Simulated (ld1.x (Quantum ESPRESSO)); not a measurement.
## LDA (PZ) RRKJ dataset for Tl, scalar-relativistic all-electron reference.

```
Element                 : thallium (Tl)
Generator               : ld1.x (Quantum ESPRESSO) 7.5
Type                    : norm-conserving RRKJ (Kleinman–Bylander form)
Functional              : LDA (PZ)
Relativity              : scalar-relativistic
Frozen core             : [Xe] 4f14 5d10
Valence charge          : 3
Reference configuration : 6s2 6p0.5 (charge +0.5)
Partial waves           : 6s (bound): rc 1.75 bohr; 6p (bound): rc 3.10 bohr; 6d channel at -0.2 Ry: rc 3.05 bohr
Local potential         : the d channel
Core correction         : none
```

All-electron outer shells of the reference configuration (LDA (PZ), scalar-relativistic, ld1.x):

```tsv
shell	level (eV)	outermost node (bohr)	outermost maximum (bohr)
5d	-19.08	0.53	1.11
6s	-13.09	1.04	2.05
6p	-5.36	1.23	2.80
```

Question: Is a potential produced?

Answer: No. ld1.x (Quantum ESPRESSO) 7.5 stopped with "compute_chi: n is too large": the Bessel-function wave could not be built (negative determinant in compute_phi), and the routine for χ then failed on it.

The calculation behind this lasted 0.59 s of wall time on one thread (processor not recorded).
